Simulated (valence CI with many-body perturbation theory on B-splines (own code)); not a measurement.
Lr22+: calculated level list

Method: relativistic CI+MBPT: three valence electrons over a frozen Dirac-Fock core [Xe] 4f14 5d10, a basis of 7 s, 7 p, 7 d, 7 f, 4 g, 2 h functions for each j, with the one-electron correlation potential Σ1, the two-electron term Σ2, the three-electron term Σ3, Breit, model QED; selected CI, second order for the rest, scaled by the run's own slope (own B-spline code, finite nucleus).

No measured levels were compared; by estimate terms of the open shell hold to a few per cent of their energy, and close levels can change places; configurations with another count of f electrons can be misplaced by thousands of cm⁻¹. Excitations out of the core, of the other parity, are not computed and may begin above about 127 eV (a cautious bound); beyond it only levels of the ground parity were kept, without lifetimes.

Levels 1 to 45 of 198, with energies above the lowest level, (5f5/2 6s^2) J=5/2. "Leading %" is the weight of the configuration and term that name the level; weights of strongly mixed levels are sums over their largest components and can fall short. In the jj column 3d3/2^4 stands for four electrons in 3d with j = 3/2.

| No. | Configuration | Term | J | E (cm⁻¹) | Leading % | Leading jj | Second component |
| --- | --- | --- | --- | --- | --- | --- | --- |
| 1 | 5f 6s2 | 2F° | 5/2 | 0.0 | 99 | 5f5/2 6s^2 (99 %) |  |
| 2 | 5f 6s2 | 2F° | 7/2 | 35253 | 99 | 5f7/2 6s^2 (99 %) |  |
| 3 | 5f2 6s | 4H | 7/2 | 82787 | 87 | 5f5/2^2 6s (97 %) | 12 % 5f2 6s 2G |
| 4 | 5f2 6s | 4H | 9/2 | 90355 | 57 | 5f5/2^2 6s (92 %) | 24 % 5f2 6s 2H |
| 5 | 5f2 6s | 4F | 3/2 | 95163 | 80 | 5f5/2^2 6s (91 %) | 18 % 5f2 6s 2D |
| 6 | 5f2 6s | 4F | 5/2 | 101040 | 58 | 5f5/2^2 6s (88 %) | 21 % 5f2 6s 2D |
| 7 | 5f2 6s | 4H | 11/2 | 117790 | 90 | 5f5/2 5f7/2 6s (96 %) | 9 % 5f2 6s 2H |
| 8 | 5f2 6s | 4H | 9/2 | 121420 | 37 | 5f5/2 5f7/2 6s (94 %) | 26 % 5f2 6s 2G |
| 9 | 5f2 6s | 4F | 7/2 | 122510 | 86 | 5f5/2 5f7/2 6s (99 %) | 10 % 5f2 6s 2G |
| 10 | 5f2 6s | 2H | 9/2 | 129950 | 57 | 5f5/2 5f7/2 6s (96 %) | 28 % 5f2 6s 4F |
| 11 | 5f2 6s | 4P | 1/2 | 131520 | 77 | 5f5/2^2 6s (84 %) | 15 % 5f2 6s 2S |
| 12 | 5f2 6s | 2F | 5/2 | 131690 | 41 | 5f5/2 5f7/2 6s (88 %) | 39 % 5f2 6s 4F |
| 13 | 5f2 6s | 2G | 7/2 | 133600 | 51 | 5f5/2 5f7/2 6s (94 %) | 34 % 5f2 6s 2F |
| 14 | 5f2 6s | 4H | 13/2 | 137090 | 75 | 5f5/2 5f7/2 6s (62 %) | 24 % 5f2 6s 2I |
| 15 | 5f2 6s | 4P | 3/2 | 145620 | 64 | 5f5/2 5f7/2 6s (93 %) | 23 % 5f2 6s 2D |
| 16 | 5f2 6s | 4P | 5/2 | 145840 | 48 | 5f5/2 5f7/2 6s (99 %) | 35 % 5f2 6s 2F |
| 17 | 5f2 6s | 2I | 11/2 | 148240 | 55 | 5f5/2 5f7/2 6s (91 %) | 42 % 5f2 6s 2H |
| 18 | 5f2 6s | 4P | 3/2 | 154510 | 32 | 5f5/2 5f7/2 6s (85 %) | 30 % 5f2 6s 2P |
| 19 | 5f2 6s | 2G | 9/2 | 161010 | 48 | 5f7/2^2 6s (98 %) | 46 % 5f2 6s 4F |
| 20 | 5f2 6s | 2P | 1/2 | 164580 | 83 | 5f5/2 5f7/2 6s (91 %) | 13 % 5f2 6s 4P |
| 21 | 5f2 6s | 2I | 13/2 | 165470 | 75 | 5f7/2^2 6s (62 %) | 24 % 5f2 6s 4H |
| 22 | 5f2 6s | 2F | 7/2 | 171150 | 65 | 5f7/2^2 6s (95 %) | 27 % 5f2 6s 2G |
| 23 | 5f2 6s | 2H | 11/2 | 172080 | 48 | 5f7/2^2 6s (87 %) | 44 % 5f2 6s 2I |
| 24 | 5f2 6s | 2D | 5/2 | 181270 | 50 | 5f7/2^2 6s (99 %) | 41 % 5f2 6s 4P |
| 25 | 5f3 | 4I° | 9/2 | 189470 | 69 | 5f5/2^3 (93 %) | 26 % 5f3 2H° |
| 26 | 5f2 6s | 2P | 3/2 | 191090 | 65 | 5f7/2^2 6s (86 %) | 29 % 5f2 6s 2D |
| 27 | 6s2 6p | 2P° | 1/2 | 195290 | 99 | 6s^2 6p1/2 (99 %) |  |
| 28 | 5f3 | 4F° | 3/2 | 210010 | 41 | 5f5/2^3 (93 %) | 38 % 5f3 2D° |
| 29 | 5f3 | 4I° | 11/2 | 218020 | 90 | 5f5/2^2 5f7/2 (97 %) | 9 % 5f3 2H° |
| 30 | 5f3 | 4G° | 5/2 | 223260 | 50 | 5f5/2^3 (86 %) | 24 % 5f3 2F° |
| 31 | 5f2 6s | 2S | 1/2 | 225270 | 81 | 5f7/2^2 6s (92 %) | 10 % 5f2 6s 4P |
| 32 | 5f3 | 2G° | 9/2 | 230740 | 35 | 5f5/2^2 5f7/2 (92 %) | 23 % 5f3 4I° |
| 33 | 5f3 | 4I° | 13/2 | 234900 | 61 | 5f5/2^2 5f7/2 (76 %) | 34 % 5f3 2K° |
| 34 | 5f3 | 4S° | 3/2 | 237030 | 44 | 5f5/2^2 5f7/2 (96 %) | 27 % 5f3 4F° |
| 35 | 5f3 | 4F° | 5/2 | 237150 | 64 | 5f5/2^2 5f7/2 (96 %) | 20 % 5f3 4G° |
| 36 | 5f3 | 2G° | 7/2 | 239030 | 50 | 5f5/2^2 5f7/2 (97 %) | 29 % 5f3 4F° |
| 37 | 5f3 | 2K° | 15/2 | 246270 | 43 | 5f5/2^2 5f7/2 (77 %) | 32 % 5f3 4I° |
| 38 | 5f3 | 4G° | 7/2 | 246810 | 63 | 5f5/2^2 5f7/2 (91 %) | 25 % 5f3 4F° |
| 39 | 5f3 | 4D° | 1/2 | 254830 | 56 | 5f5/2^2 5f7/2 (97 %) | 44 % 5f3 2P° |
| 40 | 5f3 | 4D° | 3/2 | 254920 | 43 | 5f5/2^2 5f7/2 (86 %) | 32 % 5f3 2D° |
| 41 | 5f3 | 2H° | 11/2 | 254950 | 42 | 5f5/2^2 5f7/2 (85 %) | 34 % 5f3 2I° |
| 42 | 5f3 | 4D° | 5/2 | 255400 | 41 | 5f5/2^2 5f7/2 (92 %) | 35 % 5f3 2D° |
| 43 | 5f3 | 4F° | 9/2 | 258480 | 35 | 5f5/2^2 5f7/2 (58 %) | 25 % 5f3 2H° |
| 44 | 5f3 | 2K° | 13/2 | 259070 | 55 | 5f5/2 5f7/2^2 (78 %) | 39 % 5f3 4I° |
| 45 | 5f 6s 6p | 4G | 5/2 | 268360 | 64 | 5f5/2 6s 6p1/2 (99 %) | 15 % 5f 6s 6p 2F |

The ionisation energy to 6s2 1S_0 of the next ion comes out as 498.92 eV (NIST: 510 ± 30 eV (theoretical)). All 198 levels together are meant to be complete up to 1021100 cm⁻¹.

Cost: the run behind this needed 2 min (wall time) on one thread of Intel Xeon at 2.3 GHz. The host was shared, so the time is rough.
